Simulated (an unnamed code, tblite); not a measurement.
Removing and adding an electron: Cu(IMe)(CN) (C6H8CuN3). Total charge 0; singlet. Geometry: PBE-D4/def2-SVP. The unnamed code, gas phase; energy differences of separate SCF runs; the oxidised species was run as a doublet alone; the reduced species was run as a doublet alone.

```xyz
18

Cu    0.353   -1.321    1.592
C     0.031   -0.129    0.155
N     0.212    1.228    0.131
C     0.702    1.991    1.269
C    -0.127    1.764   -1.102
C    -0.536    0.713   -1.884
N    -0.431   -0.425   -1.100
C    -0.765   -1.773   -1.533
H     1.656    2.497    1.020
H    -0.043    2.749    1.582
H     0.873    1.282    2.101
H    -0.052    2.833   -1.324
H    -0.887    0.688   -2.920
H    -0.568   -2.458   -0.686
H    -1.835   -1.841   -1.814
H    -0.140   -2.074   -2.397
C     0.675   -2.492    3.007
N     0.881   -3.231    3.902
```

The xTB rows come from tblite. HOMO above LUMO, or a gap near zero within one spin, warns that the state may not be the lowest or that an electron is smeared out.

Estimate orbital energies and vertical ionisation energies and electron affinities at: GFN1-xTB; GFN2-xTB; PBE-D4/def2-TZVP; BLYP-D4/def2-TZVP; PBE0-D4/def2-TZVP.


| level | −HOMO (eV) | vertical IE (eV) | −LUMO (eV) | vertical EA (eV) | HOMO–LUMO gap (eV) | IE − EA (eV) | remarks |
| --- | --- | --- | --- | --- | --- | --- | --- |
| GFN1-xTB | 10.34 | 12.99 | 7.71 | 4.98 | 2.64 | 8.01 | – |
| GFN2-xTB | 8.51 | 11.95 | 6.78 | 3.86 | 1.73 | 8.09 | – |
| PBE-D4/def2-TZVP | 5.41 | 8.36 | 1.81 | -0.54 | 3.60 | 8.90 | HOMO above zero (-1 doublet), gap within one spin near zero (+1 doublet), gap within one spin near zero (-1 doublet) |
| BLYP-D4/def2-TZVP | 5.33 | 8.27 | 1.68 | -0.63 | 3.64 | 8.89 | HOMO above zero (-1 doublet), gap within one spin near zero (+1 doublet), gap within one spin near zero (-1 doublet) |
| PBE0-D4/def2-TZVP | 6.77 | 8.56 | 0.88 | -0.63 | 5.89 | 9.19 | HOMO above zero (-1 doublet) |

   A HOMO above zero means that the electron is unbound at that level or that self-interaction error raises the level; the energy of removing that electron tells which. Raw xTB energy differences between charge states are shifted by several eV; the methods need an empirical correction for them. Sets without diffuse functions give affinities that are too small. A negative affinity means that the extra electron isn't bound; its size then hangs on the basis.

Wall times with 18 atoms in the input: BLYP-D4/def2-TZVP single point in the unnamed code (3 runs), 6 to 16 s each on one NVIDIA H100 GPU, with 2 threads; PBE-D4/def2-TZVP single point in the unnamed code (3 runs), 8.5 to 14 s each on one NVIDIA H100 GPU, with 2 threads; PBE0-D4/def2-TZVP single point in the unnamed code (3 runs), 8.5 to 18 s each on one NVIDIA H100 GPU, with 2 threads. They ran on 2 threads of AMD EPYC 7R13, plus one NVIDIA H100 GPU. The hosts and some GPUs were shared with other jobs. The unnamed code was a development build.
